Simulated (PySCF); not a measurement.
F3Ge, charge +1, singlet, at a GFN2-xTB geometry (a state made from the parent by changing its charge); PySCF with CAMB3LYP/def2-SVP.

Input for PySCF:
```python
from pyscf import gto, scf, dft

mol = gto.M(
    atom='''
F    -1.06955497   -1.29731150    0.03732072
Ge    0.00000000    0.00000000   -0.00000000
F     1.65849644   -0.27790088   -0.02276996
F    -0.58894146    1.57521237   -0.01455076
''',
    basis='def2-svp',
    charge=1,
    verbose=4,
)

mf = dft.RKS(mol)
mf.xc = 'camb3lyp'
mf.grids.atom_grid = (30, 110)
mf.kernel()
mf.analyze()
```

### Question
What does PySCF print? Leave out banner, timings and long lists.

### Answer

```
PySCF version 2.14.0

[INPUT] verbose = 4
[INPUT] num. atoms = 4
[INPUT] num. electrons = 58
[INPUT] charge = 1
[INPUT] spin (= nelec alpha-beta = 2S) = 0
[INPUT] symmetry False subgroup None
[INPUT] Mole.unit = angstrom
[INPUT] Symbol           X                Y                Z      unit          X                Y                Z       unit  Magmom
[INPUT]  1 F     -1.069554970000  -1.297311500000   0.037320720000 AA   -2.021165968467  -2.451563433249   0.070525939572 Bohr   0.0
[INPUT]  2 Ge     0.000000000000   0.000000000000   0.000000000000 AA    0.000000000000   0.000000000000   0.000000000000 Bohr   0.0
[INPUT]  3 F      1.658496440000  -0.277900880000  -0.022769960000 AA    3.134104050166  -0.525156552976  -0.043028988267 Bohr   0.0
[INPUT]  4 F     -0.588941460000   1.575212370000  -0.014550760000 AA   -1.112938062801   2.976719967327  -0.027496951304 Bohr   0.0

nuclear repulsion = 316.006300578214
number of shells = 30
number of NR pGTOs = 146
number of NR cGTOs = 74
basis = def2-svp
ecp = {}

******** <class 'pyscf.dft.rks.RKS'> ********
method = RKS
initial guess = minao
damping factor = 0
level_shift factor = 0
DIIS = <class 'pyscf.scf.diis.CDIIS'>
diis_start_cycle = 1
diis_space = 8
diis_damp = 0
SCF conv_tol = 1e-09
SCF conv_tol_grad = None
SCF max_cycles = 50
direct_scf = True
direct_scf_tol = 1e-13
XC library pyscf.dft.libxc version 7.1.2
    S. Lehtola, C. Steigemann, M. J. T. Oliveira, and M. A. L. Marques,  SoftwareX 7, 1–5 (2018)
XC functionals = camb3lyp
    T. Yanai, D. P. Tew, and N. C. Handy,  Chem. Phys. Lett. 393, 51 (2004)
radial grids:
    Treutler-Ahlrichs [JCP 102, 346 (1995); DOI:10.1063/1.469408] (M4) radial grids

becke partition: Becke, JCP 88, 2547 (1988); DOI:10.1063/1.454033
pruning grids: <function nwchem_prune>
grids dens level: 3
symmetrized grids: False
atomic radii adjust function: <function treutler_atomic_radii_adjust>
User specified grid scheme (30, 110)
small_rho_cutoff = 0
Set gradient conv threshold to 3.16228e-05
Initial guess from minao.
tot grids = 9832
init E= -2375.70649340395
  HOMO = -0.565551256783775  LUMO = -0.178044504794548  gap/eV = 10.54460
cycle= 1 E= -2375.56782824609  delta_E= 0.139  |g|= 1.05  |ddm|= 2.52
  HOMO = -0.687175522379814  LUMO = -0.396583636208102  gap/eV = 7.90741
cycle= 2 E= -2375.37464596523  delta_E= 0.193  |g|= 1.62  |ddm|= 2.24
  HOMO = -0.799347921277249  LUMO = -0.399680833711334  gap/eV = 10.87550
cycle= 3 E= -2375.77478664725  delta_E= -0.4  |g|= 0.0777  |ddm|= 1.19
  HOMO = -0.78336920975635  LUMO = -0.37786323586178  gap/eV = 11.03438
cycle= 4 E= -2375.77544742706  delta_E= -0.000661  |g|= 0.0277  |ddm|= 0.0483
  HOMO = -0.785182663157462  LUMO = -0.376635862163823  gap/eV = 11.11712
cycle= 5 E= -2375.77554653289  delta_E= -9.91e-05  |g|= 0.0045  |ddm|= 0.0151
  HOMO = -0.785042352300461  LUMO = -0.376235631074393  gap/eV = 11.12420
cycle= 6 E= -2375.77554928574  delta_E= -2.75e-06  |g|= 0.000546  |ddm|= 0.00283
  HOMO = -0.784999148740359  LUMO = -0.376196235226439  gap/eV = 11.12409
cycle= 7 E= -2375.77554937491  delta_E= -8.92e-08  |g|= 0.00025  |ddm|= 0.000749
  HOMO = -0.784998288964204  LUMO = -0.376198462335359  gap/eV = 11.12401
cycle= 8 E= -2375.77554938461  delta_E= -9.7e-09  |g|= 9.47e-05  |ddm|= 0.000206
  HOMO = -0.784998267191838  LUMO = -0.376201321908701  gap/eV = 11.12393
cycle= 9 E= -2375.77554938645  delta_E= -1.85e-09  |g|= 6.34e-06  |ddm|= 9.36e-05
  HOMO = -0.784998225666057  LUMO = -0.37620043593467  gap/eV = 11.12395
cycle= 10 E= -2375.77554938648  delta_E= -2.05e-11  |g|= 6.53e-07  |ddm|= 1.03e-05
  HOMO = -0.78499821585746  LUMO = -0.376200547442826  gap/eV = 11.12395
Extra cycle  E= -2375.77554938648  delta_E= -3.18e-12  |g|= 3.5e-07  |ddm|= 2.03e-06
converged SCF energy = -2375.77554938648
**** SCF Summaries ****
Total Energy =                       -2375.775549386478360
Nuclear Repulsion Energy =             316.006300578214393
One-electron Energy =                -3921.929272727291846
Two-electron Energy =                 1230.147422762598808
Two-electron Coulomb Energy =         1340.343743550406771
DFT Exchange-Correlation Energy =     -110.196320787807991
HOMO-LUMO gap [eV] =                    11.123951159306571
**** MO energy ****
MO #1   energy= -399.217847091718  occ= 2
MO #2   energy= -50.2700866662124  occ= 2
MO #3   energy= -44.8111332779004  occ= 2
MO #4   energy= -44.8058267319354  occ= 2
MO #5   energy= -44.8058261175313  occ= 2
MO #6   energy= -25.0845318881846  occ= 2
MO #7   energy= -25.0845135006191  occ= 2
MO #8   energy= -25.084411203805   occ= 2
MO #9   energy= -6.73942251439934  occ= 2
MO #10  energy= -4.92260016138834  occ= 2
MO #11  energy= -4.9114918596509   occ= 2
MO #12  energy= -4.91148594405846  occ= 2
MO #13  energy= -1.75081661386141  occ= 2
MO #14  energy= -1.74577855921318  occ= 2
MO #15  energy= -1.74574915868375  occ= 2
MO #16  energy= -1.7383961652359   occ= 2
MO #17  energy= -1.738387932712    occ= 2
MO #18  energy= -1.55718433973373  occ= 2
MO #19  energy= -1.53172138251463  occ= 2
MO #20  energy= -1.53171267763926  occ= 2
MO #21  energy= -0.957793119905781 occ= 2
MO #22  energy= -0.861395004441211 occ= 2
MO #23  energy= -0.861323647627817 occ= 2
MO #24  energy= -0.831247139392073 occ= 2
MO #25  energy= -0.799828187268806 occ= 2
MO #26  energy= -0.799739880397435 occ= 2
MO #27  energy= -0.796041858477927 occ= 2
MO #28  energy= -0.795950842979107 occ= 2
MO #29  energy= -0.78499821585746  occ= 2
MO #30  energy= -0.376200547442826 occ= 0
MO #31  energy= -0.314004747543387 occ= 0
MO #32  energy= -0.137257383997192 occ= 0
MO #33  energy= -0.137169934254693 occ= 0
MO #34  energy= -0.0434418834014223 occ= 0
MO #35  energy= 0.0887118382908572 occ= 0
MO #36  energy= 0.13546887942462   occ= 0
MO #37  energy= 0.135492126497621  occ= 0
 ** Mulliken pop on meta-lowdin orthogonal AOs  **
 ** Mulliken pop  **
 ** Mulliken atomic charges  **
charge of    0F =     -0.27946
charge of    1Ge =      1.83852
charge of    2F =     -0.27954
charge of    3F =     -0.27952

WARN: System has nonzero charge 1; the dipole moment is origin-dependent.
Location of origin: [0. 0. 0.]

Dipole moment(X, Y, Z, Debye):  0.00021,  0.00026, -0.00003
```
